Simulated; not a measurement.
The mean radii <r> (bohr) of the occupied orbitals of an atom or ion are listed with their occupations. All-electron calculation, Dirac Kohn-Sham, BLYP, spin-unpolarised, spherical densities, point nucleus. Program: a radial shooting solver on a logarithmic mesh with Libxc functionals.

orbital  occ.      <r>
1s1/2       2  0.01157
2s1/2       2  0.04770
2p1/2       2  0.03802
2p3/2       4  0.04974
3s1/2       2   0.1251
3p1/2       2   0.1168
3p3/2       4   0.1377
3d3/2       4   0.1180
3d5/2       6   0.1240
4s1/2       2   0.2695
4p1/2       2   0.2665
4p3/2       4   0.3061
4d3/2       4   0.2992
4d5/2       6   0.3103
4f5/2       6   0.2921
4f7/2       8   0.2974
5s1/2       2   0.5452
5p1/2       2   0.5609
5p3/2       4   0.6438
5d3/2       4   0.7007
5d5/2       6   0.7289
6s1/2       2    1.207
6p1/2       2    1.348
6p3/2       4    1.651
5f5/2       6    1.037
5f7/2       8    1.083
7s1/2       1    3.402

Name the element and its charge. Open shells, if any, fill j = l - 1/2 first.

Answer. Z = 102, nobelium, charge +1: No+ in [Rn] 5f14 7s1. The 1s radius gives Z: for a bare nucleus <r> = (2 gamma + 1)/(2Z) with gamma = sqrt(1 - (Z/c)^2), 0.01145 bohr for Z = 102, and screening makes it slightly larger (0.01157 here). The occupations add up to 101, and the charge is Z minus that.

Cost: the calculation behind this took 0.24 s (wall time) on one thread (processor not recorded).
